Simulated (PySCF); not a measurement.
## [ReO(CN)4]+ at several levels of theory

Computed with PySCF 2.14.0 (density fitting, no spin-orbit coupling) at the geometry relaxed with BP86:

```xyz
10
[ReO(CN)4]+ (singlet)
Re    0.0000    0.0000    0.2885
O     0.0000    0.0000    1.9657
C     1.9174    0.0000   -0.3849
N     3.0738    0.0000   -0.6736
C     0.0000    1.9174   -0.3849
N     0.0000    3.0738   -0.6736
C    -1.9174    0.0000   -0.3849
N    -3.0738    0.0000   -0.6736
C     0.0000   -1.9174   -0.3849
N     0.0000   -3.0738   -0.6736
```

```
level                                                           basis    state  HOMO (eV)  gap (eV)  charge on Re1 (e)  dipole about the centre of mass (D)  largest force component (eV/Å)
 BP86      Re def2-SVP with ECP60, O def2-SVP, C def2-SVP, N def2-SVP  singlet     -14.59      0.95               1.13                                 0.19                            0.02
   HF                                                        the same  singlet     -18.35      7.01               1.80                                 0.21                            5.67
 BP86  Re def2-TZVP with ECP60, O def2-TZVP, C def2-TZVP, N def2-TZVP  singlet     -14.54      0.97               1.38                                 0.01                            0.79
```

Charges are Mulliken's, which hang on the basis. The relaxation used the grid (50, 194), these runs (75, 302) or, all-electron (x2c bases, spin-free X2C Hamiltonian), (99, 590).

Problem. A further run in the first row's basis gives HOMO (eV) -14.41, gap (eV) 0.95, charge on Re1 (e) 1.14, dipole about the centre of mass (D) 0.19, largest force component (eV/Å) 0.18. Which level was it?
A. revPBE
B. wB97X
C. r2SCAN

Solution. A. The others give HOMO -18.01 eV (wB97X); -14.86 eV (r2SCAN).

In the first row's basis the gap widens with exact exchange: 0.9 to 1.0 eV for BP86, revPBE, r2SCAN (none); 6.0 to 7.0 eV for wB97X, Hartree–Fock (rising or full at long range).

The gap of the closed shell is small, and it wasn't tested for a lower spin-broken solution at this geometry. No other spin state of this charge was computed.

Small gap, closed shell not tested for a spin-broken solution: revPBE, BP86 (small-core/TZVP).

Cost: 6 timed runs behind this (inputs of 10 atoms) took 4.7 to 28 s of wall time each (median 12 s), on 4 threads of Arm Neoverse V1. The hosts were shared, so the times are rough.
